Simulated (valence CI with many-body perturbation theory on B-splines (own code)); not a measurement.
At⁵³⁺: fill in the table

Level of theory: configuration interaction combined with many-body perturbation theory (CI+MBPT): four valence electrons over a frozen Dirac-Fock core [Ar] 3d10, a basis of 11 s, 11 p, 9 d, 7 f, 5 g, 2 h, 1 i functions for each j, with the one-electron correlation potential Σ1 (screened to all orders), the two-electron term Σ2, the three-electron term Σ3, Breit, model QED; selected single and double excitations, second order for the rest (own B-spline code, finite nucleus).

The last digits are not significant, and no measured levels were compared; by estimate large intervals hold to a few tenths of a per cent, small ones and those within an open d or f shell to about a per cent.

```tsv
Level	E (Ry)
(4s^2 4p1/2^2) J=0	0.000
(4s^2 4p1/2 4p3/2) J=1	14.494
(4s^2 4p1/2 4p3/2) J=2	?
(4s 4p1/2^2 4p3/2) J=2	23.749
(4s 4p1/2^2 4p3/2) J=1	?
(4s^2 4p1/2 4d3/2) J=2	?
(4s^2 4p3/2^2) J=2	29.664
(4s^2 4p1/2 4d3/2) J=1	?
(4s^2 4p3/2^2) J=0	30.490
(4s^2 4p1/2 4d5/2) J=2	32.585
(4s^2 4p1/2 4d5/2) J=3	32.667
(4s 4p1/2 4p3/2^2) J=2 [a]	37.922
(4s 4p1/2^2 4d3/2) J=1	?
(4s 4p1/2^2 4d3/2) J=2	38.336
(4s 4p1/2 4p3/2^2) J=3	?
(4s 4p1/2 4p3/2^2) J=0	39.221
(4s 4p1/2 4p3/2^2) J=1 [a]	39.894
(4s 4p1/2 4p3/2^2) J=2 [b]	40.043
(4s 4p1/2 4p3/2^2) J=1 [b]	40.173
(4s 4p1/2^2 4d5/2) J=3	41.725
```

Levels are named by their leading jj configuration (3d3/2^4 stands for four electrons in 3d with j = 3/2), which in mixed levels can hold well under half, so a name can repeat and another be missing. Letters in brackets count levels of one name in rising energy.

The levels stand in rising order. What does the calculation give for the missing energies?

(4s^2 4p1/2 4p3/2) J=2 14.876; (4s 4p1/2^2 4p3/2) J=1 25.058; (4s^2 4p1/2 4d3/2) J=2 28.632; (4s^2 4p1/2 4d3/2) J=1 30.324; (4s 4p1/2^2 4d3/2) J=1 37.995; (4s 4p1/2 4p3/2^2) J=3 38.712.

The calculation behind this took 5.5 min of wall time on one thread of Intel Xeon Platinum 8259CL (Skylake/Cascade Lake). The host was shared with other jobs, which can slow a run.
